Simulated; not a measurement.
mer-MoCl3(py)3 (C15H15Cl3MoN3). Charge 0, multiplicity 4. Geometry PBE-D4/def2-SVP, basis def2-TZVP.

Cartesian coordinates in Å:
```
C 0.8588 -1.3351 -1.4436
C 1.8490 -1.5820 -2.3972
C 2.7992 -0.5866 -2.6744
C 2.7205 0.6243 -1.9688
C 1.7141 0.7958 -1.0156
C 1.0199 -2.0444 1.9907
C 1.3728 -3.2660 2.5693
C 0.3692 -4.2092 2.8382
C -0.9575 -3.8867 2.5157
C -1.2379 -2.6492 1.9311
C -1.4855 2.1407 -1.5475
C -1.7813 3.3501 -2.1812
C -1.8613 4.5216 -1.4131
C -1.6416 4.4327 -0.0303
C -1.3420 3.1913 0.5363
Cl 0.9024 1.2841 2.0798
Cl -2.2855 -0.9946 -0.7565
Cl -2.4810 0.5213 2.3708
Mo -0.7849 0.1647 0.7505
N 0.7875 -0.1651 -0.7531
N -0.2628 -1.7406 1.6678
N -1.2607 2.0601 -0.2116
H 0.0618 -2.0622 -1.2268
H 1.8618 -2.5483 -2.9220
H 3.5859 -0.7514 -3.4258
H 3.4402 1.4373 -2.1438
H 1.6401 1.7054 -0.4008
H 1.7591 -1.2519 1.7972
H 2.4264 -3.4636 2.8137
H 0.6165 -5.1780 3.2976
H -1.7820 -4.5865 2.7144
H -2.2577 -2.3467 1.6529
H -1.4521 1.1853 -2.0933
H -1.9569 3.3624 -3.2665
H -2.0971 5.4878 -1.8838
H -1.7018 5.3190 0.6176
H -1.1554 3.0645 1.6123
```

```
run  HOMO (eV)  LUMO (eV)
  A      -3.80      -3.06
  B      -3.86      -3.18
  C      -5.15      -2.24
  D      -4.18      -2.96
```

In the def2 sets Mo takes a core potential; there is no spin–orbit coupling. Single mean-field runs in def2-TZVP are fitted with def2-universal-jkfit.

HOMO and LUMO are taken over both spins.

**Question.** The runs used PBE, PBE0, r2SCAN, revPBE. Estimate which is which.

**Answer.** A revPBE (0 % exact exchange); B PBE (0 % exact exchange); C PBE0 (25 % exact exchange); D r2SCAN (0 % exact exchange). Exact exchange lowers occupied and raises empty levels; among semilocal functionals meta-GGAs tend to open the gap a little, and such runs are hard to tell apart. The gap grows from 0.68 eV (PBE) to 2.91 eV (PBE0).

Timing: 4 timed runs behind this (inputs of 37 atoms) took 6.5 to 13 s of wall time each, on one NVIDIA H100 GPU, with 4 threads of AMD EPYC 7R13. Of these: PBE-D4/def2-TZVP single point, 13 s. Launch command: `dft run in.yaml --threads 4 --pin off --events-out ev --progress --plain --max-ram 46080MiB --backend cuda --devices 0, --max-vram 37GiB`. The hosts and some GPUs were shared, and the program was a development build.
